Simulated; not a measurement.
Intended: AlCl2 (SMILES [Cl][Al][Cl]), doublet, at a GFN2-xTB geometry (such geometries of metal compounds can be far from the true shape), the program with MP2/6-31G.

The input:
Input:
```yaml
crystal:
  periodic: [false, false, false]
  atoms:
    - {symbol: Al, position_ang: [0.00160221, 0.63542259, 0.02351302]}
    - {symbol: Cl, position_ang: [1.85128917, -0.24859337, 0.01717242]}
    - {symbol: Cl, position_ang: [-1.85251440, -0.23731802, -0.03515296]}
basis:
  gaussian:
    orbital: 6-31G
magnetization: {spin_polarized: true, initial_magnetization: 1}
correlation: {method: mp2}
```

What the program printed (banner, timings and long lists left out):

```
Error: YAML parse error: error: line 9 column 5: unknown field `orbital`, expected one of orbitals, fitting, final_grid, nuclear_model, ghost_atoms, point_charges, symmetry_tolerance_ang, pivot_positions_ang, initial_orbitals, maximum_overlap, occupation
  --> <input>:9:5
   |
 7 | basis:
 8 |   gaussian:
 9 |     orbital: 6-31G
   |     ^ unknown field `orbital`, expected one of orbitals, fitting, final_grid, nuclear_model, ghost_atoms, point_charges, symmetry_tolerance_ang, pivot_positions_ang, initial_orbitals, maximum_overlap, occupation
10 | magnetization: {spin_polarized: true, initial_magnetization: 1}
11 | correlation: {method: mp2}
   |
```

Why isn't this the intended calculation, and what should change?

A key is misspelt. The program stops before any SCF cycle: `Error: YAML parse error: error: line 9 column 5: unknown field 'orbital', expected one of orbitals, fitting, final_grid, nuclear_model, ghost_atoms, point_charges, symmetry_tolerance_ang, pivot_positions_ang, initial_orbitals, maximum_overlap, occupation`. Mend: orbitals.
```diff
   gaussian:
-    orbital: 6-31G
+    orbitals: 6-31G
 magnetization: {spin_polarized: true, initial_magnetization: 1}
```
The mended run converges to -1161.00748 Eh.
